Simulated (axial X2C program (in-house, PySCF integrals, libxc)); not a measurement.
**Curves of MdO from open-shell CI on f13 s0**

Calculated with an axial X2C code built on PySCF integrals: two-component X2C with atomic mean-field Coulomb and Gaunt terms, basis Md dyall-v3z, O dyall-av3z (cores contracted in-house). Orbitals come from Hartree–Fock averaged over the configuration Md f13 s0; CI then distributes these electrons over the f, s shells of Md.

Scan along the bond; masses Md 258.098 u, O 15.995 u. Energies in cm⁻¹ from the lowest point; levels are followed by energy order within each Ω. Lowest level at 1.901 Å: 100% f13.

```
R (Å)  (1)Ω=1/2  (1)Ω=3/2  (1)Ω=5/2  (1)Ω=7/2  (2)Ω=1/2  (2)Ω=3/2
1.768      2710      2791      4187      5301     18026     19690
1.834       624       860      2226      3510     16109     17655
1.901         0       325      1646      3030     15604     17034
1.977       639      1012      2272      3705     16334     17641
2.053      2292      2675      3866      5298     18046     19235
2.139      4942      5303      6404      7787     20734     21791
2.243      8657      8917      9868     11103     24432     25309
```

**Question.** Fit the curves (1)Ω=1/2, (1)Ω=3/2, (1)Ω=5/2, (2)Ω=1/2, (2)Ω=3/2 near their minima.

**Answer.** From the open-shell CI curves, Te from the lowest:

```json
{"level": "(1)Ω=1/2", "Te (cm⁻¹)": "0", "Re (Å)": "1.901", "ωe (cm⁻¹)": "746.5"}
{"level": "(1)Ω=3/2", "Te (cm⁻¹)": "324", "Re (Å)": "1.897", "ωe (cm⁻¹)": "737.5"}
{"level": "(1)Ω=5/2", "Te (cm⁻¹)": "1646", "Re (Å)": "1.901", "ωe (cm⁻¹)": "729.3"}
{"level": "(2)Ω=1/2", "Te (cm⁻¹)": "15600", "Re (Å)": "1.895", "ωe (cm⁻¹)": "743.6"}
{"level": "(2)Ω=3/2", "Te (cm⁻¹)": "17034", "Re (Å)": "1.902", "ωe (cm⁻¹)": "734.5"}
```

Without dynamic correlation distances can be off by several hundredths of an Å (long for ionic bonds, short for multiple bonds) and the wavenumbers are rough.

There is no dynamic correlation: spin–orbit spacings and, for f shells, spacings inside one term are the most reliable numbers, splittings between terms come out too wide, and energies between configurations are not reliable, so the lowest level need not be the ground state of the molecule. At most 4 roots were kept for each Ω > 0 (twice that for Ω = 0) within 2.2 eV of the lowest, so higher up levels can be missing between those listed; levels with Ω > 0 are doubly degenerate and listed once, Ω = 0 levels singly. States that fill the shells left empty in the average are placed too high.

Run times: 9 timed runs behind this (inputs of 2 atoms) took 2.1 to 58 s of wall time each (median 4.4 s), on one thread of Arm Neoverse V1. The hosts were shared, so the times are rough.
